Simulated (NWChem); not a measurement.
System: C$_{6}$H$_{5}$CuO; SMILES of its parts [C-](#[O+])->[Cu+].[cH-]1cccc1

```xyz
13

Cu     0.0000     0.0000    -0.3464
C     -0.9732    -0.7261     1.4179
C     -0.9913     0.7012     1.4179
C      0.3605     1.1595     1.4179
C      1.2141     0.0154     1.4179
C      0.3899    -1.1499     1.4179
H     -1.8400    -1.3729     1.4515
H     -1.8743     1.3257     1.4515
H      0.6816     2.1922     1.4515
H      2.2956     0.0291     1.4515
H      0.7371    -2.1742     1.4515
O      0.0000     0.0000    -3.2484
C      0.0000     0.0000    -2.0984
```
Atoms are numbered in this order, from 1.

All runs: NWChem. Pople sets run with spherical d functions. The geometry was optimised at B3LYP/6-31G* (spherical d). No frequency run checked for a minimum. Vzz is the largest principal value of the second derivative of the potential at the nucleus (NWChem prints the opposite sign); η is the asymmetry. Non-relativistic.

For level B3LYP/def2-SVP:

| Property | Value |
|---|---|
| Vzz Cu1 (a.u.) | 0.044 |
| Vzz O12 (a.u.) | -0.243 |

Q: Estimate the same quantities for level Hartree-Fock/6-31G*.

A: The vzz Cu1 (a.u.) is 0.440 and the vzz O12 (a.u.) is -0.230.
